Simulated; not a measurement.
Someone proposes this structure and relaxes it. Ge2H9Si2 (charge +1), drawn as [SiH2+][GeH2][SiH2][GeH3].

```xyz
13

Si    -0.7877    -1.2535     0.0258
Ge     1.2819    -0.6601    -0.8154
Si     2.2659     0.8624     0.6206
Ge    -2.0616     0.6557     0.3068
H     -0.6143    -1.9208     1.3244
H     -1.4598    -2.1624    -0.9143
H      2.1765    -1.9200    -0.9368
H      1.1004    -0.0089    -2.2101
H      1.4377     1.9842     1.0870
H      3.6853     1.1807     0.4066
H     -2.2256     1.3664    -1.0607
H     -1.3440     1.6057     1.2992
H     -3.4546     0.2706     0.8669
```
Charge +1, spin multiplicity 1.

Task: Describe the outcome of relaxing it with PBE0/def2-TZVP, restricted.

Result: After 56 energy evaluations the energy has fallen by 33.7 kcal/mol and it rearranges. Against the intended bonding: Newly counted as bonds: Si3–H5 (4.07 → 1.67 Å). The end point (C1): minimum.

Final geometry:
```xyz
13

Si    -0.4822    -0.7185    -0.1051
Ge     1.4289    -0.3309    -1.4710
Si     1.9262     0.0556     0.8057
Ge    -2.4087     0.7077     0.1207
H      0.3463    -0.2259     1.2746
H     -0.5463    -2.1343     0.3340
H      2.0540    -1.5847    -2.0597
H      1.3825     0.9360    -2.3102
H      1.9605     1.4358     1.3317
H      2.5468    -0.9905     1.6429
H     -3.3321     0.2712    -1.0164
H     -1.8882     2.1340    -0.0562
H     -2.9876     0.4445     1.5092
```

Another start of this set ends 6.62 kcal/mol lower at this level (bonds 1 Ge–Ge, 5 Ge–H, 1 Ge–Si, 5 H–Si, 1 Si–Si; C1). On the way the run lingered on a plateau 18.2 kcal/mol above its end. Bonds are judged by distance (1.2 times the sum of covalent radii, 1.32 for bridging hydrogen, 1.5 where pieces are held stiffly; atoms across a flat four-ring of two O, N, S or halogen bridges, and doubly bridged s-block atoms, are not joined).
